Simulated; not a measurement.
## Four-centre ligand exchange

Start structure (SiNH₇O₂, closed shell), relaxed at PBE0-D4/def2-TZVP:

Si1  (-0.112, -0.714, 0.115)
O2  (1.400, -0.555, -0.582)
H3  (0.068, -2.113, 0.694)
H4  (-1.252, -0.956, -0.818)
O5  (-0.474, 0.082, 1.541)
H6  (0.446, 1.847, -0.163)
N7  (-0.263, 1.284, -0.618)
H8  (1.932, -1.338, -0.432)
H9  (-0.466, -0.523, 2.285)
H10  (-0.106, 1.311, -1.618)
H11  (-1.173, 1.675, -0.404)
(Å)

The step: SiH₄O₂ ([OH][SiH2][OH]) + NH₃ → SiNH₅O ([NH2][SiH2][OH]) + H₂O; bonds formed: O2–H6; dative contacts that become bonds: Si1–N7; bonds broken: Si1–O2, H6–N7. Basis: def2-TZVPP and def2-QZVPP; cores frozen in the correlated methods. Extrapolation: Hartree–Fock as exp(−7.88 √X), correlation as X^−2.97. Energies below are by CCSD(T) at an estimated basis limit (MP2 extrapolated from triple and quadruple zeta, plus CCSD(T) − MP2 in triple zeta).

Question: What are the electronic barrier and the energy of the step, from the start structure to the end structure? (An estimate is asked for; the value comes from the calculation.)

Answer: Computed: Barrier 1.439 eV; step energy 0.269 eV (uphill); reverse barrier, their difference, 1.170 eV. Barrier and step energy count from the start structure, the reverse barrier from the end structure.

The saddle point: One imaginary mode of 973i cm⁻¹.
```json
{"pair": "Si1–N7", "start (Å)": "2.13", "saddle (Å)": "1.87", "end (Å)": "1.74"}
{"pair": "O2–H6", "start (Å)": "2.62", "saddle (Å)": "1.30", "end (Å)": "0.98"}
{"pair": "Si1–O2", "start (Å)": "1.67", "saddle (Å)": "2.09", "end (Å)": "3.34"}
{"pair": "H6–N7", "start (Å)": "1.01", "saddle (Å)": "1.20", "end (Å)": "2.01"}
```

Zero-point energy (harmonic, PBE0-D4): ZPE is 2.341 eV at the start and 2.211 eV at the saddle, so the barrier goes from 1.439 to 1.310 eV.

No T1 diagnostic of these runs exceeds 0.012.

Labels in which every atom is bracketed show which atoms are joined, not bond orders.

For scale, one of the runs: CCSD(T)/def2-TZVPP, 233 basis functions, launched by `dft run in.yaml --threads 4 --pin off --events-out ev --progress --plain --max-ram 9574MiB`. Hardware: 4 CPU threads of an Arm Neoverse V2, shared host. Wall time 88 s; peak host memory 4.2 GiB.
